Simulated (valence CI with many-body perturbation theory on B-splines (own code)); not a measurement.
The numbers below are computed, except where a source is named.
## Mt38+: what the settings do

Method: configuration interaction combined with many-body perturbation theory (CI+MBPT): three valence electrons over a frozen Dirac-Fock core [Xe] 4f14, a basis of 6 s, 6 p, 5 d, 5 f, 1 g functions for each j, with the one-electron correlation potential Σ1 (screened to all orders), the two-electron term Σ2, the three-electron term Σ3, Breit, model QED; selected single and double excitations, second order for the rest, scaled by the run's own slope (own B-spline code, finite nucleus).

No measured spectrum was set against this ion. As an estimate, large intervals hold to a few tenths of a per cent, small ones and those within an open d or f shell to about a per cent. Only levels of the ground parity were solved; by the run's estimate the other parity begins above the list, which can be wrong where configurations are misplaced.

The reference run has the lowest level (5d3/2^3) J=3/2 and an ionisation energy of 1353.97 eV. Its largest variational space holds 2255 state functions.

Levels are named by their leading jj configuration (3d3/2^4 stands for four electrons in 3d with j = 3/2), which in mixed levels can hold well under half, so a name can repeat and another be missing. Letters in brackets count levels of one name in rising energy.

Changed runs:
A. correlating orbitals by l 3 3 3 3 1 → 4 4 0 0 0
B. correlating orbitals by l 3 3 3 3 1 → 4 6 2 4 1
C. lowest core n in screening and Σ2 4 → 4
D. factor on the speed of light 1 → 0.9 (bad on purpose)

Excitation energies of the reference run in cm⁻¹, and shifts in cm⁻¹:

| Level | Reference | A | B | C | D |
| --- | --- | --- | --- | --- | --- |
| (5d3/2^2 5d5/2) J=5/2 [a] | 254170 | -542 | -1.2 | 0 | +66237 |
| (5d3/2^2 5d5/2) J=3/2 | 267218 | -133 | -5.0 | 0 | +65892 |
| (5d3/2^2 5d5/2) J=1/2 | 281228 | +205 | -6.8 | 0 | +65970 |
| (5d3/2^2 5d5/2) J=9/2 | 281326 | +328 | -3.8 | 0 | +66106 |
| (5d3/2^2 5d5/2) J=7/2 | 281597 | +191 | -2.9 | 0 | +66563 |
| (5d3/2^2 5d5/2) J=5/2 [b] | 340005 | +1027 | -6.6 | 0 | +67037 |
| (5d3/2 5d5/2^2) J=7/2 [a] | 530770 | -449 | -3.0 | 0 | +132220 |
| (5d3/2 5d5/2^2) J=9/2 | 544595 | -103 | -4.8 | 0 | +132610 |
| (5d3/2 5d5/2^2) J=3/2 [a] | 553866 | -55 | -4.6 | 0 | +132398 |
| (5d3/2 5d5/2^2) J=1/2 | 561343 | +357 | -8.2 | 0 | +132231 |
| (5d3/2 5d5/2^2) J=5/2 [a] | 562217 | +128 | -6.5 | 0 | +132092 |
| (5d3/2 5d5/2^2) J=11/2 | 568465 | +628 | -7.9 | 0 | +132473 |
| Ionisation energy (eV) | 1353.97 | -0.12 | -0.0002 | 0 | +2.90 |

No effect on these energies: C.

Time and hardware: 5 timed runs behind this took 40 to 54 s of wall time each (median 53 s), on one thread of Arm Neoverse V1. The hosts were shared with other jobs, which can slow a run.
